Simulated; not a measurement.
# What each rung costs, and what it gives

Saddle point of CH5BCl2O, singlet (CH₃BCl₂O ([CH3][O][B]([Cl])[Cl]) + H₂ → BHCl₂ ([Cl][BH][Cl]) + CH₄O ([CH3][OH]) (still joined by a long B–O bond); bonds formed: B1–H7, O2–H6; bonds broken: H6–H7; bonds weakened to dative contacts: B1–O2), PBE0-D4/def2-TZVP structure:

```xyz
10
angstrom
B -0.5134 0.1570 1.0541
O 0.4791 -0.4960 0.1103
C 0.3962 -0.3482 -1.3049
Cl -1.1523 -0.9698 2.2812
Cl -1.6757 1.2977 0.3042
H 0.8841 0.4143 0.8851
H 0.4428 0.9174 1.6590
H 0.3481 0.7023 -1.5963
H 1.2861 -0.8135 -1.7252
H -0.4948 -0.8612 -1.6675
```

Barriers are electronic and count from the start structure reached by relaxing down the imaginary mode.

Basis: as named in each row; cores frozen in the correlated methods. B3LYP uses VWN-RPA correlation. Extrapolation: Hartree–Fock as exp(−7.88 √X), correlation as X^−2.97.

Times are rough, for one single point on 4 threads of a shared host (Oxide Virtual Turin-like).

The estimate by CCSD(T) at an estimated basis limit (MP2 extrapolated from triple and quadruple zeta, plus CCSD(T) − MP2 in triple zeta) is 2.056 eV.

```
      method       basis  time (s)  barrier (eV)  method less estimate
          HF      STO-3G   under 1         3.323                 1.267
      PBE-D4      STO-3G   under 1         2.380                 0.324
       SPW92    def2-SVP   under 1         1.264                -0.792
    B3LYP-D4       6-31G   under 1         2.131                 0.076
      PBE-D4    def2-SVP   under 1         1.656                -0.400
     PBE0-D4    def2-SVP         1         1.754                -0.302
       SPW92  def2-TZVPP         1         1.364                -0.692
      PBE-D4  def2-TZVPP         2         1.755                -0.301
     BLYP-D4  def2-TZVPP         2         2.031                -0.025
     PBE0-D4  def2-TZVPP         2         1.848                -0.208
    BHLYP-D4  def2-TZVPP         2         2.206                 0.150
    B3LYP-D4  def2-TZVPP         3         2.076                 0.021
   r2SCAN-D4  def2-TZVPP         3         1.893                -0.163
     wB97M-V    def2-SVP         3         1.858                -0.198
CAM-B3LYP-D4  def2-TZVPP         4         2.050                -0.005
     CCSD(T)    def2-SVP         4         2.095                 0.040
      B2PLYP  def2-TZVPP         4         2.089                 0.033
  r2SCAN0-D4  def2-TZVPP         4         1.946                -0.110
  RPA on PBE  def2-TZVPP         5         2.083                 0.027
    PBE-QIDH  def2-TZVPP         6         1.938                -0.118
      B97M-V  def2-TZVPP         6         2.036                -0.020
     wB97M-V  def2-TZVPP         6         2.011                -0.045
     wB97X-V  def2-TZVPP         6         2.003                -0.052
         MP2  def2-QZVPP        19         2.003                -0.053
     CCSD(T)  def2-TZVPP       100         2.065                 0.009
```

All methods are single points on the PBE0-D4 structures.

The T1 diagnostic stays at or below 0.012.

Labels in which every atom is bracketed show which atoms are joined, not bond orders.
